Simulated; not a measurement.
Question: Valence configurations of Lr (all share [Rn]). Calculated with a radial shooting solver on a logarithmic mesh with Libxc functionals: Dirac Kohn-Sham, PBE, spin-unpolarised, spherical densities, finite nucleus; open shells are shared between the two j in proportion to 2j + 1; Fermi nuclear charge, rms radius 5.95 fm (estimated from 0.836 A^(1/3) + 0.57 fm). Order these by energy: 5f12 7s2 7p3; 5f14 6d1 7p2; 5f13 7s2 7p2; 5f14 6d2 7s1; 5f14 7s2 7p1; 5f13.5 6d1 7s1.5 7p1; 5f14 6d1 7s2; 5f14 6d1 7s1 7p1; 5f13.5 6d0.5 7s2 7p1; 5f13 6d2 7s1 7p1.

Answer: From the lowest, in eV above it: 5f14 6d1 7s2 0.000; 5f14 7s2 7p1 0.505; 5f14 6d2 7s1 3.835; 5f14 6d1 7s1 7p1 4.116; 5f13.5 6d0.5 7s2 7p1 6.506; 5f13.5 6d1 7s1.5 7p1 8.172; 5f14 6d1 7p2 8.540; 5f13 7s2 7p2 16.027; 5f13 6d2 7s1 7p1 16.615; 5f12 7s2 7p3 38.958. NIST lists [Rn] 5f14 7s2 7p1 as the ground configuration; this level of theory puts 5f14 6d1 7s2 lower, by 0.505 eV. The energies are those of spherical spin-averaged densities, not of single terms.

Time and hardware: 10 timed runs behind this took 0.24 to 0.3 s of wall time each (median 0.28 s), on one thread (processor not recorded).
